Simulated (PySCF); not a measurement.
**C$_{7}$H$_{5}$ClF$_{4}$: full NMR table**

```
Formula                               : C7H5ClF4
SMILES                                : FC(F)=C(F)[C@@H]1C[C@]12C[C@@]2(F)Cl
Point group of the computed structure : C1
Degrees of unsaturation               : 3
Carbon signals                        : 7
Proton signals                        : 5
```

Atom-mapped SMILES (the numbers label the heavy atoms): `[F:1][C:2]([F:3])=[C:4]([F:5])[C@@H:6]1[CH2:7][C@:8]12[CH2:9][C@@:10]2([F:11])[Cl:12]`. Each H is labelled by its parent atom. Ha(C7) is cis to C4 on the ring; Ha(C9) is pro-R; Hb(C9) is pro-S; Hb(C7) is trans to C4 on the ring.

[PySCF 2.14: GFN2-xTB geometry; NMR shieldings at PBE0/pcSseg-1/GIAO; single conformer; relativity neglected; in vacuum]

References, each an isolated molecule treated in the same way: ¹H and ¹³C vs TMS; CFCl3 for ¹⁹F.

```tsv
carbon	δC, type	δH (multiplicity)	HMBC from (2–3 bonds)	span of the C tensor (ppm)
C2	168.4, C	–	H(C6)	102
C4	136.8, C	–	H(C6), Hb(C7), Ha(C7)	75
C6	21.0, CH	2.53 (m)	Hb(C9), Hb(C7), Ha(C9), Ha(C7)	63
C7	15.0, CH2	Ha(C7) 1.37 (m); Hb(C7) 1.62 (m)	H(C6), Hb(C9), Ha(C9)	44
C8	28.1, C	–	H(C6), Hb(C9), Hb(C7), Ha(C9), Ha(C7)	94
C9	24.8, CH2	Ha(C9) 1.53 (m); Hb(C9) 1.94 (m)	H(C6), Hb(C7), Ha(C7)	61
C10	104.7, C	–	H(C6), Hb(C9), Hb(C7), Ha(C9), Ha(C7)	92
```

Other nuclei:
```json
{"atoms": "F1", "nucleus": "¹⁹F", "environment": "vinylic fluorine", "δ (ppm)": "-102.5", "σ (ppm)": "273.4"}
{"atoms": "F3", "nucleus": "¹⁹F", "environment": "vinylic fluorine", "δ (ppm)": "-130.9", "σ (ppm)": "301.8"}
{"atoms": "F11", "nucleus": "¹⁹F", "environment": "fluorine on an sp3 carbon", "δ (ppm)": "-153.5", "σ (ppm)": "324.5"}
{"atoms": "F5", "nucleus": "¹⁹F", "environment": "vinylic fluorine", "δ (ppm)": "-205.6", "σ (ppm)": "376.6"}
```

- Carbon types of the structure: 4 × C, 1 × CH, 2 × CH2, which accounts for all hydrogens.
- δC 168.4, 136.8: fully substituted alkene carbon.
- δC 104.7, 28.1, 24.8, 21.0, 15.0: three-membered-ring carbon.
- δH 2.53, 1.94, 1.62, 1.53, 1.37: hydrogen on a three-membered-ring carbon.

Carbons that carry Cl, above all several Cl atoms, come out too deshielded, partly because spin–orbit coupling is missing. Splittings by ¹⁹F in the carbon and heteronuclear signals aren't shown, as no couplings were computed. Shifts are as computed. Against solution values, carbons near 30 ppm lie about +3 ppm off and those near 130 ppm about +5 ppm; carbons on Cl a further +6 ppm. Of 1211 compounds with measured shifts, 218 miss one by over three times the rms of a fit or turn the order of signals round; such compounds aren't used in these exercises. Unscaled 19F shifts against computed CFCl3 carry errors that often reach 10 to 50 ppm. Multiplicities follow the n + 1 count of equivalent neighbours, as no J values were calculated; m marks all less simple cases, F and P coupling included.

Run time: the PBE0/pcSseg-1 NMR shielding run behind this (17 atoms in its input) took 58 s of wall time on one thread (processor not recorded).
